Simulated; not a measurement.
All-electron atom: Md XXX in [Xe] 4f14 5d4 (the NIST ground configuration).

Method: Dirac Kohn-Sham, PBE, spin-unpolarised, spherical densities, point nucleus; open shells are shared between the two j in proportion to 2j + 1; computed with a radial shooting solver on a logarithmic mesh with Libxc functionals.

Energy parts (eV):
part                       energy
total                  -966304.35
kinetic                1266350.74
electron-nucleus      -2510930.27
Hartree                 292927.56
exchange-correlation    -14652.38

Orbitals (lengths in bohr, moments of r in powers of bohr; r(90%) holds 90 % of the orbital's charge):
1s1/2: occ. 2; eigenvalue (eV) -147073.4; r(90%) 0.0221; <r> 0.01177; <r^4> 1.161e-07
2s1/2: occ. 2; eigenvalue (eV) -29160.89; r(90%) 0.0775; <r> 0.04852; <r^4> 0.00001496
2p1/2: occ. 2; eigenvalue (eV) -28207.49; r(90%) 0.0665; <r> 0.03875; <r^4> 8.311e-06
2p3/2: occ. 4; eigenvalue (eV) -22036.93; r(90%) 0.0819; <r> 0.05031; <r^4> 0.00001880
3s1/2: occ. 2; eigenvalue (eV) -8176.212; r(90%) 0.188; <r> 0.1270; <r^4> 0.0005309
3p1/2: occ. 2; eigenvalue (eV) -7747.814; r(90%) 0.181; <r> 0.1187; <r^4> 0.0004429
3p3/2: occ. 4; eigenvalue (eV) -6288.508; r(90%) 0.209; <r> 0.1393; <r^4> 0.0007990
3d3/2: occ. 4; eigenvalue (eV) -5645.751; r(90%) 0.186; <r> 0.1194; <r^4> 0.0004925
3d5/2: occ. 6; eigenvalue (eV) -5368.050; r(90%) 0.193; <r> 0.1253; <r^4> 0.0005783
4s1/2: occ. 2; eigenvalue (eV) -2769.449; r(90%) 0.391; <r> 0.2728; <r^4> 0.01012
4p1/2: occ. 2; eigenvalue (eV) -2572.031; r(90%) 0.391; <r> 0.2697; <r^4> 0.01005
4p3/2: occ. 4; eigenvalue (eV) -2169.018; r(90%) 0.444; <r> 0.3080; <r^4> 0.01676
4d3/2: occ. 4; eigenvalue (eV) -1866.478; r(90%) 0.444; <r> 0.3006; <r^4> 0.01641
4d5/2: occ. 6; eigenvalue (eV) -1794.891; r(90%) 0.458; <r> 0.3113; <r^4> 0.01870
4f5/2: occ. 6; eigenvalue (eV) -1397.865; r(90%) 0.445; <r> 0.2915; <r^4> 0.01632
4f7/2: occ. 8; eigenvalue (eV) -1377.510; r(90%) 0.452; <r> 0.2965; <r^4> 0.01732
5s1/2: occ. 2; eigenvalue (eV) -1204.693; r(90%) 0.744; <r> 0.5322; <r^4> 0.1360
5p1/2: occ. 2; eigenvalue (eV) -1119.551; r(90%) 0.763; <r> 0.5424; <r^4> 0.1493
5p3/2: occ. 4; eigenvalue (eV) -997.4775; r(90%) 0.845; <r> 0.6037; <r^4> 0.2264
5d3/2: occ. 1.6; eigenvalue (eV) -869.2130; r(90%) 0.889; <r> 0.6277; <r^4> 0.2733
5d5/2: occ. 2.4; eigenvalue (eV) -848.0900; r(90%) 0.911; <r> 0.6438; <r^4> 0.3014

The highest occupied level is 5d5/2 at -848.09 eV. Summed over all electrons, <r^2> = 8.357 bohr^2, which gives a Langevin (diamagnetic) susceptibility term of -6.62 x 10^-6 cm^3/mol. For comparison, the ionisation energy in NIST's Atomic Spectra Database is 885 eV (theoretical). In exact Kohn-Sham theory the highest level is minus the ionisation energy, but local and semilocal functionals leave it too shallow, through self-interaction and a potential that decays too fast; potentials with the right tail come closer. The density falls to 0.001 e/bohr^3 at r = 1.47 bohr.

Beside tabulated values, note that spin-unpolarised runs miss the spin-polarisation part of the exchange energy of open shells.

The calculation behind this took 0.17 s (wall time) on one thread (processor not recorded).
